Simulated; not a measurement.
Results of a calculation; reference values are marked as such.
All-electron atom: neutral caesium in [Xe] 6s1.

Code: a radial shooting solver on a logarithmic mesh with Libxc functionals. Model: scalar-relativistic Kohn-Sham, PBEsol, spin-unpolarised, spherical densities, finite nucleus; Fermi nuclear charge, rms radius 4.8041 fm.

Energy parts (hartree):
part                       energy
total                  -7783.5095
kinetic                 8199.5503
electron-nucleus      -18838.3005
Hartree                 3044.0775
exchange-correlation    -188.8368

Orbitals (lengths in bohr, moments of r in powers of bohr):
| orbital | occ. | eigenvalue (hartree) | <r^4> |
|---|---|---|---|
| 1s | 2 | -1314.877 | 2.248e-06 |
| 2s | 2 | -206.2678 | 0.0003782 |
| 2p | 6 | -185.0719 | 0.0002745 |
| 3s | 2 | -42.87431 | 0.01587 |
| 3p | 6 | -36.05255 | 0.01662 |
| 3d | 10 | -26.02923 | 0.01419 |
| 4s | 2 | -8.08479 | 0.4349 |
| 4p | 6 | -5.90288 | 0.5854 |
| 4d | 10 | -2.72689 | 1.113 |
| 5s | 2 | -0.98437 | 17.57 |
| 5p | 6 | -0.49780 | 39.77 |
| 5d | 0 | -0.01382 | 5887 |
| 6s | 1 | -0.07657 | 2162 |
| 6p | 0 | -0.02671 | 9003 |

The highest occupied level is 6s at -2.084 eV. The electron density at the nucleus is 3.06e+05 e/bohr^3 (large components only). For comparison, the ionisation energy in NIST's Atomic Spectra Database is 3.894 eV (measured). In exact Kohn-Sham theory the highest level is minus the ionisation energy, but local and semilocal functionals leave it too shallow, through self-interaction and a potential that decays too fast; potentials with the right tail come closer. Summed over all electrons, <r^2> = 88.21 bohr^2, which gives a Langevin (diamagnetic) susceptibility term of -69.9 x 10^-6 cm^3/mol. The density falls to 0.001 e/bohr^3 at r = 4.71 bohr.

Beside tabulated values, note that spin-unpolarised runs miss the spin-polarisation part of the exchange energy of open shells.

Time and hardware: the calculation behind this needed 0.17 s of wall time on one thread (processor not recorded).
